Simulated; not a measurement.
Hf28+, 44 electrons, occupied as [Kr] 4d8. Method: Dirac Kohn-Sham, BP86, spin-unpolarised, spherical densities, finite nucleus; open shells are shared between the two j in proportion to 2j + 1; Fermi nuclear charge, rms radius 5.347 fm; computed with a radial shooting solver on a logarithmic mesh with Libxc functionals.

Normalised radial functions P(r) = r R(r) (large component), r in bohr:

| r | 3d3/2 | 4s1/2 |
|---|---|---|
| 0.0006953 | 0.0000 | 0.1164 |
| 0.0007903 | 0.0000 | 0.1288 |
| 0.0008982 | 0.0001 | 0.1424 |
| 0.001029 | 0.0001 | 0.1582 |
| 0.00117 | 0.0001 | 0.1744 |
| 0.001329 | 0.0001 | 0.1919 |
| 0.001511 | 0.0002 | 0.2108 |
| 0.001731 | 0.0003 | 0.2324 |
| 0.001967 | 0.0004 | 0.2540 |
| 0.002236 | 0.0005 | 0.2768 |
| 0.002541 | 0.0007 | 0.3007 |
| 0.002911 | 0.0009 | 0.3270 |
| 0.003309 | 0.0012 | 0.3521 |
| 0.003761 | 0.0017 | 0.3772 |
| 0.004274 | 0.0023 | 0.4016 |
| 0.004897 | 0.0032 | 0.4258 |
| 0.005566 | 0.0044 | 0.4459 |
| 0.006326 | 0.0061 | 0.4620 |
| 0.00719 | 0.0084 | 0.4728 |
| 0.008237 | 0.0118 | 0.4762 |
| 0.009362 | 0.0163 | 0.4697 |
| 0.01064 | 0.0224 | 0.4517 |
| 0.01209 | 0.0309 | 0.4198 |
| 0.01374 | 0.0424 | 0.3717 |
| 0.01575 | 0.0591 | 0.3008 |
| 0.0179 | 0.0806 | 0.2141 |
| 0.02034 | 0.1093 | 0.1079 |
| 0.02312 | 0.1475 | -0.0166 |
| 0.02649 | 0.2012 | -0.1647 |
| 0.0301 | 0.2674 | -0.3124 |
| 0.03421 | 0.3519 | -0.4585 |
| 0.03889 | 0.4584 | -0.5903 |
| 0.04455 | 0.5990 | -0.6968 |
| 0.05063 | 0.7594 | -0.7472 |
| 0.05755 | 0.9478 | -0.7315 |
| 0.06541 | 1.1620 | -0.6359 |
| 0.07494 | 1.4115 | -0.4397 |
| 0.08517 | 1.6562 | -0.1718 |
| 0.0968 | 1.8951 | 0.1549 |
| 0.11 | 2.1085 | 0.5020 |
| 0.126 | 2.2821 | 0.8325 |
| 0.1433 | 2.3715 | 1.0421 |
| 0.1628 | 2.3699 | 1.0931 |
| 0.1851 | 2.2675 | 0.9459 |
| 0.2103 | 2.0669 | 0.5946 |
| 0.241 | 1.7652 | 0.0411 |
| 0.2739 | 1.4297 | -0.5641 |
| 0.3113 | 1.0825 | -1.1398 |
| 0.3538 | 0.7605 | -1.5774 |
| 0.4053 | 0.4765 | -1.8032 |
| 0.4606 | 0.2782 | -1.7668 |
| 0.5236 | 0.1459 | -1.5290 |
| 0.595 | 0.0678 | -1.1737 |
| 0.6817 | 0.0258 | -0.7747 |
| 0.7748 | 0.0089 | -0.4580 |
| 0.8806 | 0.0026 | -0.2349 |
| 1.001 | 0.0006 | -0.1030 |
| 1.147 | 0.0001 | -0.0355 |
| 1.303 | 0.0000 | -0.0106 |
| 1.481 | 0.0000 | -0.0025 |
| 1.684 | 0.0000 | -0.0005 |
| 1.929 | 0.0000 | -0.0001 |
| 2.192 | 0.0000 | 0.0000 |
| 2.491 | 0.0000 | 0.0000 |

3d3/2: eigenvalue -2672.4 eV, 0 radial nodes, <r> = 0.185 bohr, 90 % of the charge inside 0.288 bohr. 4s1/2: eigenvalue -1406.6 eV, 3 radial nodes at r = 0.0227, 0.0913, 0.243 bohr, <r> = 0.438 bohr, 90 % of the charge inside 0.623 bohr.

Time and hardware: the run behind this needed 0.13 s of wall time on one thread (processor not recorded).
